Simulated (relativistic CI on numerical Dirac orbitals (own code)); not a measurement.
## One change at a time: Fm XLIX

Base calculation: Dirac-Coulomb-Breit CI, KLI orbitals optimised for each configuration, QED by a radiative potential, unscaled Slater integrals.

Configuration list (outside the closed core [Ar] 3d10): 4s2 4p6 4d10 4f6, 4s2 4p6 4d9 4f7, 4s2 4p6 4d10 4f5 5s, 4s2 4p5 4d10 4f7, 4s2 4p6 4d10 4f5 5p, 4s2 4p6 4d10 4f4 5s2, 4s 4p6 4d10 4f7, 4p6 4d10 4f8, 4s2 4p6 4d10 4f5 6s, 4s2 4p5 4d10 4f5 5s2, 4s2 4p6 4d10 4f5 7s. Levels of other configurations are missing.

Variants: (1) QED terms removed; (2) one mean potential for all configurations. Shifts of the energy above 4s2 4p6 4d10 4f6 3P_0, in cm⁻¹, for the lowest level and the first level of each name with at least 55 % of one term (blank where a level changes its place among those of its configuration and J or its character, or is not in the variant):

```json
{"Level": "4s2 4p6 4d10 4f6 3P_0", "Base": "0", "Δ(1)": "0", "Δ(2)": "0"}
{"Level": "4s2 4p6 4d10 4f6 7F_0", "Base": "306579", "Δ(1)": "-1186", "Δ(2)": "-592"}
{"Level": "4s2 4p6 4d10 4f6 5D_0", "Base": "470425", "Δ(1)": "-1374", "Δ(2)": "-508"}
{"Level": "4s2 4p6 4d10 4f6 3O_11", "Base": "564258", "Δ(1)": "-1765", "Δ(2)": "-744"}
```

At this charge energies of transitions that change n are usually good to better than 1 %, and those within a shell (Δn = 0) to a few per cent.

Ionisation energy from the two ground configurations alone: base 2562.86 eV. The NIST ASD value (theoretical) is 2490 eV. The gap of more than 2 % comes from missing correlation, or from a tabulated value that is itself an estimate.

LS names give the leading component of a level, which can be under half, so a name can repeat, a term be missing and a line seem to break the LS rules.

Timing: 3 timed runs behind this needed 13 to 15 s of wall time each, on one thread (processor not recorded).
